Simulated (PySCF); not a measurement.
Molecule: 3-bromopropionamide (NC(=O)CCBr, C3H6BrNO).

Structure with atom numbers: `[NH2:1][C:2](=[O:3])[CH2:4][CH2:5][Br:6]`. Each H is labelled by its parent atom. Ha(N1) is cis to the C=O or C=S heteroatom; Hb(N1) is trans to the C=O or C=S heteroatom.

Geometry PBE0-D3(BJ)/def2-SVP throughout; GIAO in PySCF, gas phase, one conformer, non-relativistic; equivalent atoms averaged; basis pcSseg-1.

Problem. How do the absolute shieldings σ depend on the functional? (a selection of nuclei; ppm; last column core-seconds on shared hosts with different chips, so compare them loosely)

Solution. 
```
functional                    kind     N1    C2     C4     C5     O3     Br6  Hb(N1)  Ha(N1)  H(C5)  core-s
        HF            Hartree–Fock  160.4  13.0  152.5  156.1  -59.9  2516.6   27.02   27.05  28.02      13
       LDA                     LDA  137.8   9.5  137.4  138.6  -82.8  2204.7   26.14   26.51  27.05      29
       PBE                     GGA  140.7  14.5  138.2  138.6  -73.0  2220.3   26.57   26.93  27.49      36
      BLYP                     GGA  137.7   8.1  132.6  132.5  -76.8  2176.6   26.81   27.14  27.67      36
      BP86                     GGA  139.9  13.8  137.6  137.7  -71.4  2222.4   26.65   26.98  27.54      37
      OPBE                     GGA  147.2  26.9  146.0  144.8  -58.5  2264.3   26.49   26.88  27.53      36
       KT2                     GGA  146.9  24.8  142.1  142.9  -48.2  2261.4   26.63   26.90  27.43      18
       KT3                     GGA  148.0  26.1  142.3  141.7  -47.2  2245.4   26.72   27.03  27.63      19
     B97-D                     GGA  142.1  16.8  137.9  136.4  -60.1  2211.3   26.77   27.11  27.67      19
     B3LYP           global hybrid  141.6   7.8  136.9  138.0  -79.9  2257.0   26.80   27.04  27.72      12
      PBE0           global hybrid  145.4  13.9  143.2  144.8  -76.4  2314.4   26.62   26.86  27.60      13
  mPW1PW91           global hybrid  144.4  12.8  142.3  143.6  -77.6  2310.1   26.66   26.90  27.65      13
      WP04           global hybrid  132.4   0.6  130.1  128.3  -81.6  2176.9   26.82   27.02  27.98      29
     B97-2           global hybrid  146.3  16.4  143.1  143.5  -67.4  2296.8   26.74   26.97  27.69      27
 BHandHLYP           global hybrid  148.6   8.2  142.9  145.3  -78.0  2358.9   26.83   26.96  27.79      28
 CAM-B3LYP  range-separated hybrid  146.0   7.0  140.4  144.1  -80.5  2293.0   26.78   26.95  27.74      37
   wB97X-D  range-separated hybrid  146.0  12.1  143.0  146.6  -75.2  2320.2   26.76   26.95  27.80      36
   LC-wPBE  range-separated hybrid  151.2  11.7  148.0  153.7  -76.3  2347.4   26.77   26.93  27.87      46
```

Problem. Which nucleus among those listed moves most, in ppm?

Solution. Br6 (bromine bonded to C): from 2176.6 ppm with BLYP to 2516.6 ppm with HF. The smallest spread is 0.63 ppm, at Ha(N1). Proton shifts span only some 12 ppm, so a few tenths of a ppm matter as much there as several ppm in carbon.

Relativistic effects, spin–orbit coupling among them, are left out; they matter for Br and for the light atoms bonded to it.
